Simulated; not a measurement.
Species: H2IOSi, SMILES `[O-][SiH2]I` (charge -1, multiplicity 1).

Task: Give a relaxed geometry from CAM-B3LYP-D3(BJ)/def2-TZVPD run with an electronic-structure code.

Result: One answer among several that fit: the end point of this relaxation (other conformers can exist; outside a Z-matrix the atoms follow the SMILES, hydrogens last).
Cartesian coordinates (Å) in one orientation:
```xyz
5

O     -0.957     1.475    -0.090
Si    -0.326     0.073    -0.010
I      2.305     0.063     0.047
H     -0.537    -0.750     1.219
H     -0.485    -0.861    -1.166
```
